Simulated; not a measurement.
trans-NiCl2(NCMe)2 (C₄H₆Cl₂N₂Ni), relaxed as a singlet with RKS B3LYP-D4/def2-SVP, starting from the GFN2-xTB geometry. Force threshold 0.02 eV/Å.

Start:

```xyz
15

Ni   -0.001    0.001    0.005
Cl   -1.870   -0.545   -0.866
N    -0.314    1.663   -0.367
C    -0.524    2.765   -0.615
C    -0.785    4.132   -0.923
H    -0.304    4.389   -1.867
H    -0.386    4.767   -0.131
H    -1.860    4.288   -1.010
Cl    1.868    0.547    0.874
N     0.312   -1.662    0.375
C     0.523   -2.765    0.618
C     0.786   -4.133    0.918
H     0.441   -4.355    1.928
H     1.857   -4.321    0.852
H     0.258   -4.770    0.208
```

```tsv
step	energy (eV)	largest force component (eV/Å)	SCF passes
1	-73300.6888	1.710	19
2	-73300.9276	1.371	25
3	-73301.0183	0.184	25
4	-73301.0227	0.039	27
5	-73301.0228	0.003	20
```

Force components are those of the run's own axes.

End:

| atom | x (Å) | y (Å) | z (Å) |
| --- | --- | --- | --- |
| Ni1 | 0.0003 | 0.0009 | 0.0039 |
| Cl2 | -1.9242 | -0.5619 | -0.8917 |
| N3 | -0.3338 | 1.7715 | -0.3928 |
| C4 | -0.5445 | 2.8759 | -0.6408 |
| C5 | -0.8118 | 4.2692 | -0.9528 |
| H6 | -0.3300 | 4.5380 | -1.9051 |
| H7 | -0.4124 | 4.9164 | -0.1574 |
| H8 | -1.8961 | 4.4339 | -1.0427 |
| Cl9 | 1.9247 | 0.5637 | 0.8993 |
| N10 | 0.3343 | -1.7700 | 0.3991 |
| C11 | 0.5448 | -2.8754 | 0.6427 |
| C12 | 0.8110 | -4.2702 | 0.9487 |
| H13 | 0.4657 | -4.5018 | 1.9677 |
| H14 | 1.8914 | -4.4700 | 0.8853 |
| H15 | 0.2806 | -4.9202 | 0.2364 |

By distances, no bond broke or formed. The bond that changes most is Ni1–N10, from 1.73 to 1.84 Å (atoms count from 1).

No frequencies were taken in this run, so the end may be a saddle point.

It took 16 s on 4 threads of Intel Xeon 6975P-C on a shared host.
